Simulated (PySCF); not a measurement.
Isomers of C5H9F3N2.

All values: PBE0/pcSseg-1 (PySCF) at GFN2-xTB geometries, gas phase, one conformer each.

(1) Rank by the lowest Hirshfeld charge on any atom, highest value first.
A. `[CH3:1][CH2:2][CH2:3][NH:4]/[N:5]=[CH:6]/[C:7]([F:8])([F:9])[F:10]` with C1–C2–C3–N4 180°, C2–C3–N4–N5 -95°, C3–N4–N5–C6 169°
B. `[CH3:1][CH:2]([CH3:3])/[C:4](=[N:5]\[NH2:6])[C:7]([F:8])([F:9])[F:10]` with C1–C2–C4–N5 148°, C4–N5–N6–H -17° and -164°
C. `[NH2:1][N:2]([CH2:3][C:4]([F:5])([F:6])[F:7])[CH:8]1[CH2:9][CH2:10]1` with H–N1–N2–C3 156° and -85°, N1–N2–C3–C4 -160°, N1–N2–C8–C9 73°

(2) Rank by HOMO–LUMO gap, lowest first.
A. `[CH2:1]=[CH:2][CH2:3][N:4]([NH2:5])[CH2:6][C:7]([F:8])([F:9])[F:10]` with C1–C2–C3–N4 -117°, C2–C3–N4–N5 -71°, C3–N4–N5–H -76° and 45°, C3–N4–C6–C7 80°
B. `[CH3:1][CH2:2][CH2:3][NH:4]/[N:5]=[CH:6]/[C:7]([F:8])([F:9])[F:10]` with C1–C2–C3–N4 180°, C2–C3–N4–N5 -95°, C3–N4–N5–C6 169°
C. `[CH3:1][CH:2]([CH3:3])/[C:4](=[N:5]\[NH2:6])[C:7]([F:8])([F:9])[F:10]` with C1–C2–C4–N5 148°, C4–N5–N6–H -17° and -164°
D. `[NH2:1][N:2]([CH2:3][C:4]([F:5])([F:6])[F:7])[CH:8]1[CH2:9][CH2:10]1` with H–N1–N2–C3 156° and -85°, N1–N2–C3–C4 -160°, N1–N2–C8–C9 73°
E. `[CH3:1][N:2]1[NH:3][CH2:4][CH2:5][C@@H:6]1[C:7]([F:8])([F:9])[F:10]` with C1–N2–N3–C4 94°, N2–N3–C4–C5 34°, N3–C4–C5–C6 -23°, C4–C5–C6–C7 122°

(3) Rank by dipole moment, highest first.
A. `[CH3:1][N:2]1[NH:3][CH2:4][CH2:5][C@@H:6]1[C:7]([F:8])([F:9])[F:10]` with C1–N2–N3–C4 94°, N2–N3–C4–C5 34°, N3–C4–C5–C6 -23°, C4–C5–C6–C7 122°
B. `[CH2:1]=[CH:2][CH2:3][N:4]([NH2:5])[CH2:6][C:7]([F:8])([F:9])[F:10]` with C1–C2–C3–N4 -117°, C2–C3–N4–N5 -71°, C3–N4–N5–H -76° and 45°, C3–N4–C6–C7 80°
C. `[CH3:1][CH:2]([CH3:3])/[C:4](=[N:5]\[NH2:6])[C:7]([F:8])([F:9])[F:10]` with C1–C2–C4–N5 148°, C4–N5–N6–H -17° and -164°
D. `[NH2:1][N:2]([CH2:3][C:4]([F:5])([F:6])[F:7])[CH:8]1[CH2:9][CH2:10]1` with H–N1–N2–C3 156° and -85°, N1–N2–C3–C4 -160°, N1–N2–C8–C9 73°
E. `[CH3:1][CH2:2][CH2:3][NH:4]/[N:5]=[CH:6]/[C:7]([F:8])([F:9])[F:10]` with C1–C2–C3–N4 180°, C2–C3–N4–N5 -95°, C3–N4–N5–C6 169°

Answers

(1) A (-0.117 e), B (-0.128 e), C (-0.185 e).

(2) B (6.39 eV), A (6.70 eV), C (6.85 eV), E (7.80 eV), D (8.26 eV).

(3) E (4.99 D), C (4.45 D), B (3.52 D), D (3.23 D), A (2.71 D).

All values together:

```csv
SMILES,μ (D),HOMO (eV),LUMO (eV),lowest IAO charge (e),highest IAO charge (e),lowest Hirshfeld charge (e),highest Hirshfeld charge (e)
C=CCN(N)CC(F)(F)F,3.52,-6.83,-0.13,-0.477 (N),+0.805 (C),-0.182 (N),+0.258 (C)
CCCN/N=C/C(F)(F)F,4.99,-6.82,-0.42,-0.421 (C),+0.801 (C),-0.117 (F),+0.245 (C)
CC(C)/C(=N\N)C(F)(F)F,4.45,-7.06,-0.21,-0.422 (C),+0.793 (C),-0.128 (C/N),+0.252 (C)
NN(CC(F)(F)F)C1CC1,3.23,-7.01,1.25,-0.477 (N),+0.806 (C),-0.185 (N),+0.261 (C)
CN1NCC[C@@H]1C(F)(F)F,2.71,-6.76,1.03,-0.328 (N),+0.803 (C),-0.128 (N),+0.250 (C)
```

Conformers: `[CH2:1]=[CH:2][CH2:3][N:4]([NH2:5])[CH2:6][C:7]([F:8])([F:9])[F:10]` with C1–C2–C3–N4 -117°, C2–C3–N4–N5 -71°, C3–N4–N5–H -76° and 45°, C3–N4–C6–C7 80°; `[CH3:1][CH2:2][CH2:3][NH:4]/[N:5]=[CH:6]/[C:7]([F:8])([F:9])[F:10]` with C1–C2–C3–N4 180°, C2–C3–N4–N5 -95°, C3–N4–N5–C6 169°; `[CH3:1][CH:2]([CH3:3])/[C:4](=[N:5]\[NH2:6])[C:7]([F:8])([F:9])[F:10]` with C1–C2–C4–N5 148°, C4–N5–N6–H -17° and -164°; `[NH2:1][N:2]([CH2:3][C:4]([F:5])([F:6])[F:7])[CH:8]1[CH2:9][CH2:10]1` with H–N1–N2–C3 156° and -85°, N1–N2–C3–C4 -160°, N1–N2–C8–C9 73°; `[CH3:1][N:2]1[NH:3][CH2:4][CH2:5][C@@H:6]1[C:7]([F:8])([F:9])[F:10]` with C1–N2–N3–C4 94°, N2–N3–C4–C5 34°, N3–C4–C5–C6 -23°, C4–C5–C6–C7 122°.

Cost: 5 timed runs behind this (PBE0/pcSseg-1 NMR shielding; inputs of 19 atoms) needed 30 s to 1.7 min of wall time each (median 72 s), on one thread of various AMD EPYC and Arm Neoverse processors (where recorded). Some hosts were shared with other jobs, which can slow a run.
